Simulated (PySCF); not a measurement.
**Substituent effects on chemical shifts**

Parent skeleton `[cH:1]1[cH:2][c:3]2[s:4][cH:5][cH:6][c:7]2[o:8]1`; one hydrogen on atom 5 is replaced by X. Hydrogens on one atom are averaged.

Level of theory: geometry from GFN2-xTB, shielding tensors at PBE0/pcSseg-1 (GIAO), in PySCF 2.14 (no relativistic terms, one computed conformer, no solvent model).

Chemical shifts δ = σref − σ; $^{13}$C, $^{1}$H against TMS; CS2 for $^{33}$S; $^{17}$O against H2O, all at this level.

Parent (X = H): C1 150.1, C2 112.5, C3 136.2, S4 135.7, C5 132.3, C6 114.8, C7 163.9, O8 267.8, H(C1) 7.66 ppm. Effects are Δδ = δ(X) − δ(H), positive for deshielding.

Q: Order these by the shift of C3, most shielded first.
A. X = N=CH2
B. X = CH2NH2
C. X = CF=CF2

A: B (-1.6 ppm), A (+0.9 ppm), C (+2.7 ppm).

Unscaled 17O shifts of doubly bonded oxygen tend to come out too high, by tens of ppm or more. Experimental scales use liquid or dissolved standards, which lie at an offset from isolated H2O (liquid H2O: subtract about 36 ppm).

Cost: 4 timed runs behind this (PBE0/pcSseg-1 NMR shielding; inputs of 12 to 17 atoms) took 20 to 66 s of wall time each, on one thread (processor not recorded).
